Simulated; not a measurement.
A barrier at the coupled-cluster level

Start structure (CH$_{8}$FNSi, closed shell), relaxed at PBE0-D4/def2-TZVP:

```xyz
12
angstrom
Si 0.3194 0.7201 0.5734
C 0.8979 -1.0339 0.7578
H -0.7071 1.0924 1.5790
H 1.4659 1.6655 0.7006
N -0.4860 0.8757 -0.9854
H -1.5369 -0.4166 -1.0602
F -2.0895 -1.2022 -1.0493
H 1.3546 -1.1878 1.7384
H 1.6446 -1.2836 -0.0005
H 0.0552 -1.7200 0.6486
H 0.1107 0.7686 -1.7967
H -1.0288 1.7217 -1.1058
```

The step: CH₇NSi ([CH3][SiH2][NH2]) + HF → SiNH₄F ([NH2][SiH2][F]) + CH₄; bonds formed: Si1–F7, C2–H6; bonds broken: Si1–C2, H6–F7. Basis: def2-TZVPP and def2-QZVPP; cores frozen in the correlated methods. Extrapolation: Hartree–Fock as exp(−7.88 √X), correlation as X^−2.97. Energies below are by CCSD(T) at an estimated basis limit (MP2 extrapolated from triple and quadruple zeta, plus CCSD(T) − MP2 in triple zeta).

Problem. What are the electronic barrier and the energy of the step, from the start structure to the end structure? (Judge from chemistry; the value comes from the calculation.)

Solution. Computed: Barrier 173.4 kJ/mol; step energy -120.0 kJ/mol (downhill); reverse barrier, their difference, 293.5 kJ/mol. Barrier and step energy count from the start structure, the reverse barrier from the end structure.

The saddle point: One imaginary mode of 954i cm⁻¹.
```tsv
pair	start (Å)	saddle (Å)	end (Å)
Si1–F7	3.48	1.99	1.61
C2–H6	3.10	1.33	1.09
Si1–C2	1.86	2.10	3.89
H6–F7	0.96	1.20	2.82
```

Zero-point energy (harmonic, PBE0-D4): ZPE is 244.5 kJ/mol at the start and 236.1 kJ/mol at the saddle, so the barrier goes from 173.4 to 165.0 kJ/mol.

T1 diagnostic: at most 0.012.

Labels in which every atom is bracketed show which atoms are joined, not bond orders.

For scale, one of the runs: CCSD(T)/def2-TZVPP, 247 basis functions (an equivalent command: `dft run in.yaml --threads 4`). Time: 100 s of wall clock on 4 CPU threads; the host was shared. Peak host memory: 5.2 GiB.
